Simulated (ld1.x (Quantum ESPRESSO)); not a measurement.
**Pseudopotential generation for Eu: ultrasoft, PBE, scalar-relativistic.**

- Element: Eu
- Generator: ld1.x (Quantum ESPRESSO) 7.5
- Type: ultrasoft
- Functional: PBE
- Relativity: scalar-relativistic
- Frozen core: [Xe]
- Valence charge: 9
- Reference configuration: 4f7 5d0 6s2 6p0
- Partial waves: 6s (bound): rcut 2.95, rcutus 3.60 bohr; 6s channel at 3.35 Ry: rcut 2.95, rcutus 3.60 bohr; 6p (bound, empty): rcut 3.60, rcutus 4.15 bohr; 6p channel at 4.65 Ry: rcut 3.60, rcutus 4.15 bohr; 5d (bound, empty): rcut 2.40, rcutus 3.30 bohr; 5d channel at 0.25 Ry: rcut 2.40, rcutus 3.30 bohr; 4f (bound): rcut 1.30, rcutus 1.40 bohr; 4f channel at 0.75 Ry: rcut 1.30, rcutus 1.40 bohr
- Local potential: all-electron potential smoothed inside 1.75 bohr (lloc = -2)
- Core correction: Bessel-smoothed model core inside 1.15 bohr
- Augmentation charge: PSQ, radius 1.10 bohr

Is a potential produced?

No. ld1.x (Quantum ESPRESSO) 7.5 stopped with "run_pseudo: Errors in PS-KS equation": the pseudo-atom solver did not find the valence states with the expected number of nodes, which is the usual sign of a ghost state. Before that it printed "Warning: n=1, l=0 expected 0 nodes, found 1".

The run behind this lasted 1.3 s of wall time on one thread (processor not recorded).
